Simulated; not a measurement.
Reactions of C₂H₆ClY (`[CH3][Y]([CH3])[Cl]`).

Calculated with an electronic-structure code (gas phase, PBE0-D4/def2-TZVP geometries, no zero-point term in ΔE). CCSD(T)/CBS adds triple-zeta CCSD(T) − MP2 to the extrapolated MP2 energy (def2 sets, frozen cores). This one scheme is used for every species. DFT in def2-TZVPP. def2 core potentials past Kr. For Ga, In, Y outer-core shells are correlated without core-valence functions, which leaves a few kJ/mol of doubt a bond. Scalar relativity is left out up to krypton. One conformer a species, not always the lowest.

| reaction | PBE-D4 (eV) | HF/CBS(def2) (eV) | B2PLYP (eV) | CCSD(T)/CBS(def2) (eV) |
| --- | --- | --- | --- | --- |
| `[CH3][Y]([CH3])[Cl]` + H–F → `[CH3][Y]([CH3])[F]` + HCl | -0.08 | 0.13 | -0.02 | 0.07 |
| `[CH3][Y]([CH3])[Cl]` + `CCO[SiH2]N` → `[CH3][Y]([CH3])[NH2]` + `CCO[SiH2]Cl` | 0.87 | 1.11 | 0.94 | 0.94 |
| `[CH3][Y]([CH3])[Cl]` + H–F → `[CH3][Y]([F])[Cl]` + CH₄ | -2.70 | -2.92 | -2.80 | -2.68 |
| `[CH3][Y]([CH3])[Cl]` + H₂O → `[CH3][Y]([CH3])[OH]` + HCl | 0.57 | 0.77 | 0.57 | 0.63 |
| `[CH3][Y]([CH3])[Cl]` + `[CH3][In]([OH])[F]` → `[CH3][Y]([CH3])[F]` + `[CH3][In]([OH])[Cl]` | -0.60 | -0.50 | -0.56 | -0.54 |
| `[CH3][Y]([CH3])[Cl]` + NH₃ → `[CH3][Y]([CH3])[NH2]` + HCl | 1.37 | 1.59 | 1.42 | 1.43 |
| `[CH3][Y]([CH3])[Cl]` + `ClCC(Cl)Cl` → `[CH3][Y]([Cl])[Cl]` + `CC(Cl)CCl` | -2.93 | -3.47 | -3.13 | -3.13 |
| `[CH3][Y]([CH3])[Cl]` + `[SH][GaH][Cl]` → `[CH3][Y]([Cl])[Cl]` + `[CH3][GaH][SH]` | -1.25 | -1.40 | -1.33 | -1.37 |
| `[CH3][Y]([CH3])[Cl]` + CH₄ → `[CH3][Y]([CH3])[CH3]` + HCl | 2.65 | 3.05 | 2.80 | 2.77 |
| `[CH3][Y]([CH3])[Cl]` + HCl → `[CH3][Y]([Cl])[Cl]` + CH₄ | -2.61 | -3.01 | -2.77 | -2.73 |

Largest T1 diagnostic: 0.016, for `[CH3][In]([OH])[F]`.

Wall times of runs on species here (2 to 14 atoms): PBE-D4/def2-TZVPP single point (20 runs), 0.2 to 4.7 s each; PBE0-D4/def2-TZVP vibrational analysis (19 runs), 0.8 s to 5.1 min each. They ran on 2 to 4 threads of various AMD EPYC, Arm Neoverse and Intel Xeon processors (where recorded). Some hosts were shared with other jobs. The program was a development build.
